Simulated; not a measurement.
Results at the PBE0-D4/def2-TZVP geometry: LUMO energy (ωB97M-V/def2-TZVPP) 0.90 eV; HOMO–LUMO gap (PBE/def2-TZVPP) 4.53 eV; HOMO energy (ωB97M-V/def2-TZVPP) -9.65 eV.

Each molecule was computed in one conformer, which needn't be the lowest.

Task: Which molecule gave them?
A. `CC[CH](F)[AlH2]`
B. `CC[CH2][AlH][F]`
C. `C[SiH2][Al]([AlH2])[AlH2]`
D. `[CH3][Al]([CH3])[CH2]F`

Result: D. The others give `CC[CH](F)[AlH2]`: -0.02, 3.72, -9.70; `CC[CH2][AlH][F]`: 0.68, 4.92, -10.02; `C[SiH2][Al]([AlH2])[AlH2]`: -0.86, 2.27, -8.18.

Wall times of runs on species here: PBE0-D4/def2-TZVP vibrational analysis (2 runs), 2.6 to 6.2 min each. They ran on 4 threads of Arm Neoverse V1 or Arm Neoverse V2. Shared hosts; development build.
